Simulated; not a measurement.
Reaction (formal exchange of groups at the Si–B bond): `CB[SiH](O)I` + `C=C` → `C=C[SiH](O)I` + `BC`

Gas-phase electronic energies from the program, PBE0-D4/def2-TZVP geometries. CCSD(T)/CBS is the MP2 limit (def2-TZVPP, def2-QZVPP) plus CCSD(T) − MP2 in def2-TZVPP, frozen cores. This one scheme is used for every species. DFT in def2-TZVPP. Elements past krypton have def2 core potentials. For I outer-core shells are correlated without core-valence functions, which leaves a few kJ/mol of doubt a bond. Each species was taken in one conformer, which may not be the lowest.

| level | ΔE (kcal/mol) |
| --- | --- |
| PBE-D4 | -0.6 |
| r2SCAN-D4 | -2.8 |
| ωB97X-V | -4.4 |
| PBE | -0.6 |
| PBE0 | -2.3 |
| HF/def2-TZVPP | -7.6 |
| SCS-MP2/def2-TZVPP | -5.9 |
| CCSD/def2-TZVPP | -4.5 |

Q: What does CCSD(T)/CBS give? (Estimate.)

A: The calculation gave: -4.1 kcal/mol. The listed levels differ from it by 3.5, 1.3, -0.3, 3.5, 1.8, -3.5, -1.8, -0.4 kcal/mol.

Largest T1 diagnostic among the species: 0.011.

From PBE to PBE0 (25 % exact exchange), in def2-TZVPP and without D4, ΔE moves by −1.7 kcal/mol. In def2-TZVPP, CCSD(T) changes the Hartree–Fock value by +3.5 kcal/mol (the triples alone add +0.5 kcal/mol) and MP2 changes it by +2.0 kcal/mol.

CCSD(T)/CBS has its own doubt, a few kJ/mol and more with outer-core shells, so smaller differences from it don't rank the levels.

Wall times of runs on species here (6 to 11 atoms): PBE-D4/def2-TZVPP single point (4 runs), 0.65 to 2.5 s each; CCSD(T)/def2-TZVPP single point (4 runs), 2.7 s to 4.7 min each. They ran on 2 to 4 threads of AMD EPYC 7R13 or Arm Neoverse V2 (where recorded). Some hosts were shared, so the times are rough. The program was a development build.
